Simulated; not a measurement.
Values are calculated unless marked as measured or tabulated.
Mc, 115 electrons, occupied as [Rn] 5f14 6d10 7s2 7p3 (a chosen configuration; the ground configuration is not known).

Level of theory: Dirac Kohn-Sham, PBE, spin-unpolarised, spherical densities, point nucleus; open shells are shared between the two j in proportion to 2j + 1 (a radial shooting solver on a logarithmic mesh with Libxc functionals).

Energy parts (hartree):
part                        energy
total                  -51223.0961
kinetic                 78336.4820
electron-nucleus      -146808.0892
Hartree                 17996.6354
exchange-correlation     -748.1244

Orbitals (lengths in bohr, moments of r in powers of bohr; <r^-3> diverges for s and p1/2):
orbital  occ.  eigenvalue (hartree)       <r>  <r^-3>
1s1/2       2             -7651.264  0.009182       -
2s1/2       2             -1577.183   0.03775       -
2p1/2       2             -1527.064   0.02917       -
2p3/2       4             -1058.153   0.04326   82180
3s1/2       2             -424.9296    0.1009       -
3p1/2       2             -403.1777   0.09337       -
3p3/2       4             -289.1058    0.1185   22640
3d3/2       4             -259.7925    0.1008    4110
3d5/2       6             -241.2218    0.1075    2665
4s1/2       2             -123.1415    0.2169       -
4p1/2       2             -112.9598    0.2129       -
4p3/2       4             -80.16148    0.2584    6726
4d3/2       4             -65.81491    0.2495    1201
4d5/2       6             -60.74326    0.2612   748.8
4f5/2       6             -41.95638    0.2401   205.5
4f7/2       8             -40.45121    0.2456   185.0
5s1/2       2             -32.95435    0.4275       -
5p1/2       2             -28.45825    0.4347       -
5p3/2       4             -18.88854    0.5225    1956
5d3/2       4             -12.77585    0.5491   318.6
5d5/2       6             -11.46384    0.5742   194.4
5f5/2       6              -4.19026    0.6505   41.06
5f7/2       8              -3.89918    0.6658   36.34
6s1/2       2              -6.50327    0.8593       -
6p1/2       2              -4.84880    0.9134       -
6p3/2       4              -2.71636     1.137   407.8
6d3/2       4              -0.88628     1.421   45.62
6d5/2       6              -0.70583     1.523   26.00
7s1/2       2              -0.67956     2.049       -
7p1/2       1              -0.31432     2.499       -
7p3/2       2              -0.12069     3.643   28.78

The highest occupied level is 7p3/2 at -3.284 eV. Summed over all electrons, <r^2> = 97.08 bohr^2, which gives a Langevin (diamagnetic) susceptibility term of -76.9 x 10^-6 cm^3/mol.

Run time: the run behind this took 0.21 s of wall time on one thread (processor not recorded).
